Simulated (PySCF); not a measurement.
A species of formula C5H4FN has this rotational fingerprint, computed with PBE0-D3(BJ)/def2-SVP geometry optimisation, gas phase in PySCF:

* Rotational constants: A = 5868, B = 2645, C = 1823 MHz
* Dipole components: |μa| = 0.23 D, |μb| = 1.96 D, |μc| = 0.00 D
* Inertial defect: 0.00 u·Å²
* κ: -0.59

Task: Which candidate fits, each taken in the one conformer that was computed?
A. `[CH:1]#[C:2][C@H:3]([C:4]#[N:5])[CH2:6][F:7]` with C2–C3–C6–F7 -61°
B. `[H]/[N:7]=[CH:6]\[C:4](=[CH:3]\[C:2]#[CH:1])[F:5]` with C3–C4–C6–N7 -5°
C. `C(F)=C=C(C)C#N`
D. `[CH2:1]=[CH:2]/[CH:3]=[C:4](\[F:5])[C:6]#[N:7]` with C1–C2–C3–C4 -179°
E. `N#C[C@H]1CC=C1F`
F. 3-fluoropyridine (`FC1=CC=CN=C1`)

Result: F. It is Fc1cccnc1, an asymmetric top, point group Cs. The candidates at the same level (rigid rotor, commonest isotopes):

| SMILES | A (MHz) | B (MHz) | C (MHz) | μa (D) | μb (D) | μc (D) | Δ (u·Å²) | point group | rotor |
| --- | --- | --- | --- | --- | --- | --- | --- | --- | --- |
| CC(=C=CF)C#N | 4694 | 1443 | 1163 | 1.52 | 3.16 | 1.13 | -23.32 | C1 | asymmetric top |
| C#C[C@H](C#N)CF | 3257 | 2229 | 1387 | 2.00 | 0.28 | 0.30 | -17.35 | C1 | asymmetric top |
| [H]/N=C\C(F)=C\C#C | 6520 | 1554 | 1255 | 1.55 | 0.70 | 0.00 | -0.09 | near Cs | asymmetric top |
| Fc1cccnc1 | 5868 | 2645 | 1823 | 0.23 | 1.96 | 0.00 | 0.00 | Cs | asymmetric top |
| N#C[C@H]1CC=C1F | 4305 | 2327 | 1643 | 3.01 | 2.40 | 1.19 | -27.02 | C1 | asymmetric top |
| C=C/C=C(\F)C#N | 6948 | 1415 | 1176 | 3.92 | 0.14 | 0.00 | 0.00 | Cs | near-prolate asymmetric top |

`C#C[C@H](C#N)CF` has A 44 % too low; `N#C[C@H]1CC=C1F` has A 27 % too low; `C=C/C=C(\F)C#N` has B 46 % too low; `CC(=C=CF)C#N` has B 45 % too low; `[H]/N=C\C(F)=C\C#C` has B 41 % too low. In the right answer the mirror of this Cs structure is the ab plane, so μc vanishes by symmetry. No structure here is proved a minimum.

Timing: 6 timed runs behind this (PBE0-D3(BJ)/def2-SVP geometry optimisation; inputs of 11 atoms) took 27 to 53 s of wall time each (median 45 s), on one thread of various Arm Neoverse and Intel Xeon processors (where recorded). Some hosts were shared with other jobs, which can slow a run.
